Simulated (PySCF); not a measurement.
Species: C₇H₆N₂SSe.
Bonds: C1–S2, S2–C3, C3–C4 (aromatic), C4–C5 (aromatic), C5–C6 (aromatic), C6–C7 (aromatic), C7–N8 (aromatic), N8–N9 (aromatic), N9–Se10 (aromatic), Se10–C11 (aromatic), C3–C11 (aromatic), C7–C11 (aromatic). Hydrogens: H12, H13, H14 on C1; H15 on C4; H16 on C5; H17 on C6.

Computed by this run: PBE0-D3(BJ)/def2-SVP geometry optimisation, gas phase (PySCF); density fitting, grid level 2; the optimiser is geomeTRIC in internal coordinates, started from a GFN2-xTB structure.

Step 0: E = -86478.7643 eV
```
atom  x, y, z in Å  |  force x, y, z in eV/Å
C1      3.1378   -0.1925   -0.1323   -0.714   0.528   0.071
S2      1.9406    1.1646   -0.0067    0.122   0.001  -0.008
C3      0.3939    0.3504    0.2065    0.579   0.320  -0.072
C4      0.2128   -1.0202    0.2281   -0.112  -0.094   0.012
C5     -1.0543   -1.5816    0.4018    0.061  -0.032  -0.007
C6     -2.1737   -0.8012    0.5602   -0.059   0.202   0.010
C7     -2.0181    0.5873    0.5439    1.227  -0.114  -0.178
N8     -3.0104    1.4971    0.6875   -1.048  -0.278   0.146
N9     -2.7158    2.6915    0.6507   -0.917   1.075   0.131
Se10   -0.8977    3.0154    0.3952    0.713  -0.358  -0.097
C11    -0.7325    1.1641    0.3657   -0.171   0.139   0.021
H12     3.1208   -0.7871    0.7763    0.081  -0.315   0.333
H13     2.9239   -0.7978   -1.0084    0.007  -0.320  -0.335
H14     4.1068    0.2848   -0.2419    0.384   0.174  -0.046
H15     1.0558   -1.6814    0.1087    0.380  -0.276  -0.055
H16    -1.1418   -2.6574    0.4095   -0.072  -0.472   0.009
H17    -3.1553   -1.2240    0.6949   -0.461  -0.180   0.065
```

Task: Estimate the geometry and energy of step 1. (The exact step hangs on the optimiser's Hessian estimate; all steps are aligned on step 0, rigid shifts and turns removed.)

Result: E = -86478.8608 eV, largest force 0.217 eV/Å
```
atom  x, y, z in Å  |  force x, y, z in eV/Å
C1      3.1191   -0.1800   -0.1340    0.121  -0.039   0.001
S2      1.9512    1.1760    0.0051   -0.017  -0.012  -0.002
C3      0.4156    0.3521    0.2107   -0.081   0.027   0.009
C4      0.2232   -1.0285    0.2321    0.098  -0.017  -0.012
C5     -1.0529   -1.5900    0.4035   -0.040  -0.067   0.004
C6     -2.1736   -0.7950    0.5576    0.001  -0.032  -0.001
C7     -1.9974    0.5958    0.5380   -0.178  -0.121   0.027
N8     -3.0325    1.4996    0.6831    0.030   0.031  -0.006
N9     -2.7751    2.7056    0.6538    0.043  -0.082  -0.006
Se10   -0.8715    3.0090    0.3965    0.043   0.152  -0.007
C11    -0.7217    1.1694    0.3672    0.028   0.060  -0.002
H12     3.1304   -0.8000    0.7758    0.002   0.023  -0.035
H13     2.9192   -0.8041   -1.0186    0.000   0.026   0.026
H14     4.1065    0.2911   -0.2508   -0.053  -0.033   0.003
H15     1.0766   -1.6989    0.1139   -0.027   0.021   0.004
H16    -1.1507   -2.6785    0.4135    0.000   0.030   0.000
H17    -3.1733   -1.2116    0.6921    0.030   0.031  -0.004
```

The energy changes by -0.0965 eV. The first-order estimate −F·Δx gives -0.2123 eV and the mean of the old and new forces, exact on a quadratic surface, -0.0990 eV. The step makes an angle of 41° with the force vector and moves no atom by more than 0.061 Å.

The cost below is that of the whole optimisation. Hardware: one thread of an Intel Xeon Platinum 8488C, no GPU (shared host). Cost: 2.7 min wall, 1.1 GiB resident at most.
